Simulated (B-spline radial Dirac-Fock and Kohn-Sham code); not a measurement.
## Og: M4-N45N45 lines in intermediate coupling

System: the Og atom, configuration [Rn] 5f14 6d10 7s2 7p6 (predicted ground configuration).

The run's input, task.json:

```json
{"items": [{
  "Z": 118,
  "q": 0,
  "cfg": [[1, 0, 2], [2, 0, 2], [2, 1, 6], [3, 0, 2], [3, 1, 6], [3, 2, 10], [4, 0, 2], [4, 1, 6], [4, 2, 10], [4, 3, 14], [5, 0, 2], [5, 1, 6], [5, 2, 10], [5, 3, 14], [6, 0, 2], [6, 1, 6], [6, 2, 10], [7, 0, 2], [7, 1, 6]],
  "A": 295,
  "rrms": 6.1352,
  "do": ["binding", "quiet", "double"]
}]}
```

Run with: `python xray_run.py task.json out`

The computed values come from an atomic code on a B-spline grid: Dirac-Fock energy differences between relaxed states, corrected for Breit and QED terms. The two-hole levels come from diagonalising the Coulomb interaction among the jj configurations; intensities are independent-particle Coulomb rates. Kinetic energies are from the vacuum level. Correlation and solid-state effects are left out.

```
kinetic energy (eV)  J  leading jj holes (weight)  leading LS term (weight)  intensity (%)
             3567.2  0                N4N4 (1.00)                ³P0 (0.56)            8.6
             3583.9  2                N4N4 (1.00)                ³F2 (0.65)           26.3
             3735.8  4                N4N5 (1.00)                ¹G4 (0.82)           28.2
             3736.7  1                N4N5 (1.00)                ³P1 (1.00)            8.8
             3739.5  2                N4N5 (1.00)                ³P2 (0.51)           13.2
             3746.3  3                N4N5 (1.00)                ³F3 (1.00)           14.1
             3882.7  0                N5N5 (1.00)                ¹S0 (0.56)            0.1
             3897.3  2                N5N5 (1.00)                ¹D2 (0.48)            0.4
             3903.1  4                N5N5 (1.00)                ³F4 (0.82)            0.2
```

The strongest line, by its leading LS label ¹G4, lies at 3735.8 eV. The mean weight of the leading component is 1.00 in jj and 0.71 in LS coupling, so jj labels describe these levels better.
